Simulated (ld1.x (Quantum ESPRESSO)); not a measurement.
Logarithmic derivatives: bismuth (Bi), TM

ld1.x (Quantum ESPRESSO) 7.5 input, shortened:

```
&input
   title='Bi', zed=83., rel=1, dft='PBE', iswitch=3,
   config='[Xe] 4f14 5d10 6s2 6p3'
 /
 &inputp
   pseudotype=2, tm=.true., lloc=0,
   nlcc=.true., new_core_ps=.true.
 /
2
6P  2  1   3.00   0.00  2.30  2.30  0.0
6S  1  0   2.00   0.00  1.80  1.80  0.0
 &test
   configts(1)='6s2 6p3'
 /
```

The phase is arctan(r·u′/u) with u = r·R(r), unwrapped; energies in Ry, scanned from -3 to 5 Ry. A pole is an energy at which the radial function vanishes at the test radius. The pseudo phase is shifted by a multiple of π to meet the all-electron one at the reference energy, and phase errors are pseudo minus all-electron; the curves can meet again beyond the range given. Levels narrower than the energy grid can be missing from the lists of poles.

For each channel, where are the poles, and over which energies does the pseudopotential scatter like the atom?

| channel | radius (bohr) | reference energy (Ry) | poles, all-electron | poles, pseudo | unbroken range about the reference energy with phases within 0.05 rad | phase error 1 Ry above the reference energy (rad) |
| --- | --- | --- | --- | --- | --- | --- |
| s | 2.49 | -1.06 | 0.41 | 0.38 | below 2.6 | -0.003 |
| p | 2.49 | -0.34 | 2.34 | 2.16 | below 3.7 | -0.008 |

Phases in the s channel:

```
E (Ry)  all-electron  pseudo
 -3.00         1.215   1.214
 -2.76         1.175   1.173
 -2.52         1.121   1.118
 -2.28         1.040   1.038
 -2.04         0.913   0.910
 -1.80         0.687   0.683
 -1.56         0.257   0.253
 -1.32        -0.392  -0.393
 -1.08        -0.901  -0.901
 -0.84        -1.174  -1.174
 -0.60        -1.324  -1.325
 -0.36        -1.417  -1.419
 -0.12        -1.480  -1.483
  0.12        -1.527  -1.530
  0.36        -1.564  -1.568
  0.60        -1.594  -1.600
  0.84        -1.620  -1.627
  1.08        -1.644  -1.653
  1.32        -1.667  -1.678
  1.56        -1.688  -1.703
  1.80        -1.710  -1.729
  2.04        -1.733  -1.757
  2.28        -1.757  -1.790
  2.52        -1.785  -1.829
  2.76        -1.816  -1.878
  3.00        -1.853  -1.944
  3.24        -1.898  -2.038
  3.48        -1.956  -2.186
  3.72        -2.034  -2.439
  3.96        -2.145  -2.887
  4.20        -2.312  -3.483
  4.44        -2.574  -3.934
  4.68        -2.967  -4.189
  4.92        -3.430  -4.337
```

The run behind this took 1.8 s on one thread (processor not recorded).
